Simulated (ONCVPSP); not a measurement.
## Pseudopotential generation for titanium (Ti): ONCV, BLYP, scalar-relativistic.

ONCVPSP 4.0.1 was run on this input:

```
# ATOM AND REFERENCE CONFIGURATION
# atsym  z   nc   nv     iexc    psfile
  Ti 22.00    4    3  -106131      upf
#
#   n    l    f
    1    0    2.00
    2    0    2.00
    2    1    6.00
    3    0    2.00
    3    1    6.00
    3    2    2.00
    4    0    2.00
#
# PSEUDOPOTENTIAL AND OPTIMIZATION
# lmax
    2
#
#   l,   rc,      ep,       ncon, nbas, qcut
    0    2.80    0.00    4    7    2.90
    1    1.10    0.00    4    7    8.70
    2    1.35    0.00    4    9   12.20
#
# LOCAL POTENTIAL
# lloc, lpopt,  rc(5),   dvloc0
    4    5    0.80   -1.00
#
# VANDERBILT-KLEINMAN-BYLANDER PROJECTORs
# l, nproj, debl
    0    2    3.10
    1    2    0.30
    2    3    1.50
#
# MODEL CORE CHARGE
# icmod, fcfact, rcfact
    2    0.20    0.65
#
# LOG DERIVATIVE ANALYSIS
# epsh1, epsh2, depsh
   -3.00    5.00    0.02
#
# OUTPUT GRID
# rlmax, drl
    6.00    0.01
#
# TEST CONFIGURATIONS
# ncnf
    4
# nvcnf
#   n    l    f
    3
    3    1    6.00
    3    2    2.00
    4    0    1.00
#
    3
    3    1    6.00
    3    2    2.00
    4    0    0.00
#
    3
    3    1    6.00
    3    2    1.00
    4    0    0.00
#
    3
    3    1    6.00
    3    2    1.00
    4    0    2.00
#
```

Command:

```bash
oncvpsp.x < Ti.dat > Ti.out
```

Output (shortened: citation, most of the input echo, consistency checks and plot data are left out):

```
ONCVPSP  (Optimized Norm-Conservinng Vanderbilt PSeudopotential)
scalar-relativistic version 4.0.1

#   n    l    f        energy (Ha)
    1    0    2.00    -1.7899829E+02
    2    0    2.00    -1.9729175E+01
    2    1    6.00    -1.6330961E+01
    3    0    2.00    -2.2906745E+00
    3    1    6.00    -1.4196765E+00
    3    2    2.00    -1.5200401E-01
    4    0    2.00    -1.5934098E-01

Reference configufation results
  iterations    31
  all-electron total energy (Ha)   -8.53832958D+02

Begin loop to  construct optimized pseudo wave functions
and semi-local pseudopoentials for all angular momenta

   Wellstate for l =  0  n =  7
     eigenvalue =   2.9407
     asymptotic potential =   3.4407
     half-point radius =  4.8999

Calculating optimized projector #   1

 for l=   0

    Fraction of norm inside rc  0.330780
    Optimizing pswf for qcut=   2.89 a_B^-1,  ecut=   4.18 Ha
    Residual kinetic energy error=  4.44D-05 Ha

    Energy error per electron        Cutoff
         Ha          eV             Ha
         0.01000     0.27211        1.72
         0.00100     0.02721        2.91
         0.00010     0.00272        3.89
         0.00001     0.00027        7.35

Calculating optimized projector #   2

 for l=   0

    Fraction of norm inside rc  0.178857
    Optimizing pswf for qcut=   2.89 a_B^-1,  ecut=   4.18 Ha
    Residual kinetic energy error=  1.25D-01 Ha

    Energy error per electron        Cutoff
         Ha          eV             Ha
         0.01000     0.27211        8.38
         0.00100     0.02721       18.82
         0.00010     0.00272       22.17
         0.00001     0.00027       26.58

WARNING wellstate: negative energy specified for n= 4 l=  1
WARNING scattering state with energy  0.25000000
WARNING will be used for the first projector

   Wellstate for l =  1  n =  4
     eigenvalue =   0.2500
     asymptotic potential =   0.7500
     half-point radius =  3.7267

Calculating optimized projector #   1

 for l=   1

    Fraction of norm inside rc  0.573107
    Optimizing pswf for qcut=   8.68 a_B^-1,  ecut=  37.69 Ha
    Residual kinetic energy error=  2.24D-04 Ha

    Energy error per electron        Cutoff
         Ha          eV             Ha
         0.01000     0.27211       14.42
         0.00100     0.02721       26.94
         0.00010     0.00272       60.53
         0.00001     0.00027      116.93

Calculating optimized projector #   2

 for l=   1

    Fraction of norm inside rc  0.067033
    Optimizing pswf for qcut=   8.68 a_B^-1,  ecut=  37.69 Ha
    Residual kinetic energy error=  4.78D-05 Ha

    Energy error per electron        Cutoff
         Ha          eV             Ha
         0.01000     0.27211       12.06
         0.00100     0.02721       16.76
         0.00010     0.00272       33.59
         0.00001     0.00027       63.28

   Wellstate for l =  2  n =  4
     eigenvalue =   1.3480
     asymptotic potential =   1.8480
     half-point radius =  2.6400

   Wellstate for l =  2  n =  5
     eigenvalue =   2.8480
     asymptotic potential =   3.3480
     half-point radius =  3.0139

Calculating optimized projector #   1

 for l=   2

    Fraction of norm inside rc  0.487307
    Optimizing pswf for qcut=  12.19 a_B^-1,  ecut=  74.28 Ha
    Residual kinetic energy error=  2.54D-07 Ha

    Energy error per electron        Cutoff
         Ha          eV             Ha
         0.01000     0.27211       39.43
         0.00100     0.02721       49.88
         0.00010     0.00272       58.23
         0.00001     0.00027       64.67

Calculating optimized projector #   2

 for l=   2

    Fraction of norm inside rc  0.190087
    Optimizing pswf for qcut=  12.19 a_B^-1,  ecut=  74.28 Ha
    Residual kinetic energy error=  7.01D-07 Ha

    Energy error per electron        Cutoff
         Ha          eV             Ha
         0.01000     0.27211       41.70
         0.00100     0.02721       52.59
         0.00010     0.00272       61.17
         0.00001     0.00027       67.68

Calculating optimized projector #   3

 for l=   2

    Fraction of norm inside rc  0.096652
    Optimizing pswf for qcut=  12.19 a_B^-1,  ecut=  74.28 Ha
    Residual kinetic energy error=  2.08D-06 Ha

    Energy error per electron        Cutoff
         Ha          eV             Ha
         0.01000     0.27211       43.14
         0.00100     0.02721       54.67
         0.00010     0.00272       63.35
         0.00001     0.00027       70.10

Construct Vanderbilt / Kleinmman-Bylander projectors

B matrix Hermiticity error, ll=   0
   1   2    6.0987E-05

  Orthonormal projector coefficients  9.0288E+00  9.6808E-01

B matrix Hermiticity error, ll=   1
   1   2    1.4813E-04

  Orthonormal projector coefficients  9.2781E+00  1.4768E+00

B matrix Hermiticity error, ll=   2
   1   2    1.3647E-04
   1   3   -1.9409E-04
   2   3    9.1425E-05

  Orthonormal projector coefficients -1.2373E+01 -3.4006E+00 -8.4705E-01

Model core correction analysis
  based on d2Exc/dn_idn_j

d2excae - all-electron derivatives

   -3.508999D-02   -2.379326D-02   -3.183812D-03
   -2.379361D-02   -2.122726D-02   -9.212552D-03
   -3.183440D-03   -9.210446D-03   -2.480175D-02

d2excps - pseudofunction derivatives with no core correction

   -4.390380D-02   -3.077410D-02   -2.887030D-03
   -3.077508D-02   -2.592573D-02   -9.594338D-03
   -2.886600D-03   -9.592114D-03   -2.533770D-02

rms 2nd derivative error    4.690260E-03

amplitude prefactor, scale prefactor
    0.5005    2.7930

d2excps - pseudofunction derivatives with core correction

   -3.760953D-02   -2.664031D-02   -2.704355D-03
   -2.664080D-02   -2.299032D-02   -9.294649D-03
   -2.703941D-03   -9.292400D-03   -2.511475D-02

rms 2nd derivative error    1.707494E-03

Pseudoatom total energy  -37.896513

Diagnostic tests using Vanderbilt-Kleinman-Bylander pseudopotentials
  1 or more projectors used as specified by nproj input data

   l    rcore       rmatch      e in        delta e   norm test  slope test

   0   2.8092445   2.8945392  -0.1593410  -0.0000003   1.0000064   1.0001205
   0   2.8092445   2.8945392   2.9406590   0.0000341   1.0001101   1.0001101

   1   1.1048531   1.1383988  -1.4196765  -0.0000209   1.0001056   1.0001452
   1   1.1048531   1.1383988   0.2500000   0.0000034   1.0002639   1.0002639

   2   1.3540537   1.3951657  -0.1520040  -0.0000293   1.0000374   0.9998561
   2   1.3540537   1.3951657   1.3479960  -0.0000310   1.0001839   1.0001839
   2   1.3540537   1.3951657   2.8479960   0.0000388   1.0002559   1.0002559

 Testing for bound ghosts
   n   l    E NL Schr. Eq   E Basis Diag.   E Cutoff

       0                       -5.301909     23.63  WARNING - GHOST(-)
   1   0       -0.159341       -0.156807     23.63

   2   1       -1.419697       -1.416196    181.62

   3   2       -0.152033       -0.131832    301.91

 Testing for highly-localized positive-energy ghosts
       l    <radius>/rc     E Basis Diag.   E Cutoff

       0        0.959280        3.862388     23.63  WARNING - GHOST(+)

Test configuration 0

   n   l     f        eae           eps        diff
   1   0  2.0000 -178.99828625
   2   0  2.0000  -19.72917473
   2   1  6.0000  -16.33096056
   3   0  2.0000   -2.29067450
   3   1  6.0000   -1.41967648   -1.41969743   -2.09D-05
   3   2  2.0000   -0.15200401   -0.15203329   -2.93D-05
   4   0  2.0000   -0.15934098   -0.15934126   -2.84D-07

    Total energies and differences
      AE_ref= -8.53832958D+02  AE_tst= -8.53832958D+02  dif=  0.00D+00
      PS_ref= -3.78965128D+01  PS_tst= -3.78965128D+01  dif= -7.11D-15
      PSP excitation error=  7.11D-15

Test configuration 1

   n   l     f        eae           eps        diff
   1   0  2.0000 -179.27258355
   2   0  2.0000  -19.99822889
   2   1  6.0000  -16.60047107
   3   0  2.0000   -2.56080048
   3   1  6.0000   -1.68982002   -1.68653266    3.29D-03
   3   2  2.0000   -0.41552966   -0.41349861    2.03D-03
   4   0  1.0000   -0.38161960   -0.38183423   -2.15D-04

    Total energies and differences
      AE_ref= -8.53832958D+02  AE_tst= -8.53565180D+02  dif=  2.68D-01
      PS_ref= -3.78965128D+01  PS_tst= -3.76286139D+01  dif=  2.68D-01
      PSP excitation error= -1.20D-04

Test configuration 2

   n   l     f        eae           eps        diff
   1   0  2.0000 -179.60077756
   2   0  2.0000  -20.31915266
   2   1  6.0000  -16.92201997
   3   0  2.0000   -2.88037113
   3   1  6.0000   -2.00860353   -1.99983307    8.77D-03
   3   2  2.0000   -0.72366019   -0.71785568    5.80D-03

    Total energies and differences
      AE_ref= -8.53832958D+02  AE_tst= -8.53061087D+02  dif=  7.72D-01
      PS_ref= -3.78965128D+01  PS_tst= -3.71241801D+01  dif=  7.72D-01
      PSP excitation error= -4.61D-04

Test configuration 3

   n   l     f        eae           eps        diff
   1   0  2.0000 -180.23447145
   2   0  2.0000  -20.98299524
   2   1  6.0000  -17.58321652
   3   0  2.0000   -3.48477757
   3   1  6.0000   -2.60098153   -2.59497753    6.00D-03
   3   2  1.0000   -1.27428228   -1.26853364    5.75D-03

    Total energies and differences
      AE_ref= -8.53832958D+02  AE_tst= -8.52070928D+02  dif=  1.76D+00
      PS_ref= -3.78965128D+01  PS_tst= -3.61401177D+01  dif=  1.76D+00
      PSP excitation error=  5.64D-03

Test configuration 4

   n   l     f        eae           eps        diff
   1   0  2.0000 -179.48629262
   2   0  2.0000  -20.24709312
   2   1  6.0000  -16.84619690
   3   0  2.0000   -2.76685152
   3   1  6.0000   -1.88662590   -1.89690058   -1.03D-02
   3   2  1.0000   -0.57918514   -0.58634997   -7.16D-03
   4   0  2.0000   -0.43499003   -0.43220715    2.78D-03

    Total energies and differences
      AE_ref= -8.53832958D+02  AE_tst= -8.53479041D+02  dif=  3.54D-01
      PS_ref= -3.78965128D+01  PS_tst= -3.75395471D+01  dif=  3.57D-01
      PSP excitation error= -3.05D-03
```

Note: ghosts flagged at negative energy: s at -144.3 eV; GHOST(+) flagged for s at 105.1 eV. A true bound ghost makes a file unfit for plane-wave use.

The run took about 4.8 s on one core of a shared server CPU.
